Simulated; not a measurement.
Effect of the nuclear size on neutral flerovium, [Rn] 5f14 6d10 7s2 7p2. All-electron calculation, Dirac Kohn-Sham, PBE, spin-unpolarised, spherical densities, finite nucleus; open shells are shared between the two j in proportion to 2j + 1; Fermi nuclear charge, rms radius 6.1 fm. Program: a radial shooting solver on a logarithmic mesh with Libxc functionals. The rms radius is varied about that value; shifts are against it.

[
 {"rms radius (fm)": "4.9195", "total energy shift (eV)": "-1210", "density at nucleus (e/bohr^3)": "5.177e+07", "1s1/2 shift (meV)": "-427000", "2s1/2 shift (meV)": "-93500", "6s1/2 shift (meV)": "-493", "6p1/2 shift (meV)": "-74.2", "7s1/2 shift (meV)": "-64.9", "7p1/2 shift (meV)": "-3.37", "7p3/2 shift (meV)": "3.42"},
 {"rms radius (fm)": "5.9144", "total energy shift (eV)": "-195", "density at nucleus (e/bohr^3)": "4.327e+07", "1s1/2 shift (meV)": "-68500", "2s1/2 shift (meV)": "-15000", "6s1/2 shift (meV)": "-78.8", "6p1/2 shift (meV)": "-12.0", "7s1/2 shift (meV)": "-10.4", "7p1/2 shift (meV)": "-0.545", "7p3/2 shift (meV)": "0.550"},
 {"rms radius (fm)": "6.1036", "total energy shift (eV)": "0", "density at nucleus (e/bohr^3)": "4.196e+07", "1s1/2 shift (meV)": "0.000", "2s1/2 shift (meV)": "0.000", "6s1/2 shift (meV)": "0.000", "6p1/2 shift (meV)": "0.000", "7s1/2 shift (meV)": "0.000", "7p1/2 shift (meV)": "0.000", "7p3/2 shift (meV)": "0.000"},
 {"rms radius (fm)": "6.6407", "total energy shift (eV)": "554", "density at nucleus (e/bohr^3)": "3.864e+07", "1s1/2 shift (meV)": "195000", "2s1/2 shift (meV)": "42500", "6s1/2 shift (meV)": "224", "6p1/2 shift (meV)": "34.1", "7s1/2 shift (meV)": "29.4", "7p1/2 shift (meV)": "1.56", "7p3/2 shift (meV)": "-1.57"},
 {"rms radius (fm)": "7.4159", "total energy shift (eV)": "1360", "density at nucleus (e/bohr^3)": "3.469e+07", "1s1/2 shift (meV)": "477000", "2s1/2 shift (meV)": "104000", "6s1/2 shift (meV)": "547", "6p1/2 shift (meV)": "83.8", "7s1/2 shift (meV)": "71.8", "7p1/2 shift (meV)": "3.84", "7p3/2 shift (meV)": "-3.85"}
]

Slopes of the eigenvalues against <r^2> in GHz/fm^2, as finite differences over the two radii next to the reference (eigenvalue slopes, not the field-shift constants of lines): 1s1/2 6980000, 2s1/2 1520000, 6s1/2 8030, 6p1/2 1220, 7s1/2 1050, 7p1/2 55.8, 7p3/2 -56.1.

Run times: 5 timed runs behind this took 0.32 s of wall time each, on one thread (processor not recorded).
